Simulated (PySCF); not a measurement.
CH3Cl2Si, charge +1, singlet, at a GFN2-xTB geometry (a state made from the parent by changing its charge); CCSD/STO-3G (PySCF).

A correct input:

The PySCF input:
```python
from pyscf import gto, scf, cc

mol = gto.M(
    atom='''
C    -2.08200778   -0.48866782    0.01871865
Si   -0.25403364   -0.06381636    0.00098180
Cl    1.08435686   -1.48028020   -0.01201696
Cl    0.29715166    1.80615433   -0.00016767
H    -2.54526617   -0.21905203    0.97103995
H    -2.26109881   -1.55404497   -0.13856457
H    -2.63076215    0.05867264   -0.75139352
''',
    basis='sto-3g',
    charge=1,
    verbose=3,
)

mf = scf.RHF(mol)
mf.kernel()

mycc = cc.CCSD(mf)
mycc.kernel()
print('E(CCSD) = %.10f' % mycc.e_tot)
mf.analyze()
```

It converges to -1233.91057 Eh.

Edit:
```diff
     charge=1,
+    spin=1,
 )
```

Problem. What happens when this is run?

Solution. spin was given the multiplicity 2S+1, but PySCF reads 2S. The run stops with an error: `RuntimeError: Electron number 56 and spin 1 are not consistent`.

Edit:
```diff
-H    -2.26109881   -1.55404497   -0.13856457
+H    -2,26109881   -1.55404497   -0.13856457
```

Problem. What happens when this is run?

Solution. A coordinate of atom 6 has a decimal comma. The run doesn't converge: `CCSD not converged`.

Edit:
```diff
     charge=1,
+    spin=2,
 )
-mf = scf.RHF(mol)
+mf = scf.UHF(mol)
 mf.kernel()
```

Problem. What does the program do after this edit?

Solution. The spin was typed as 2, another state of the same parity. The run ends without an error, but with the wrong result: -1233.69228 Eh against -1233.91057 Eh for the correct input (137.0 kcal/mol). Signs: electrons (alpha, beta) 29, 27 in place of 28, 28; <S^2> 2.02 in place of 0.00.

Edit:
```diff
-H    -2.26109881   -1.55404497   -0.13856457
+Hh    -2.26109881   -1.55404497   -0.13856457
```

Problem. Predict the outcome of the edited job.

Solution. The element symbol of atom 6 was typed as Hh. The run stops with an error: `RuntimeError: Unsupported atom symbol HH`.
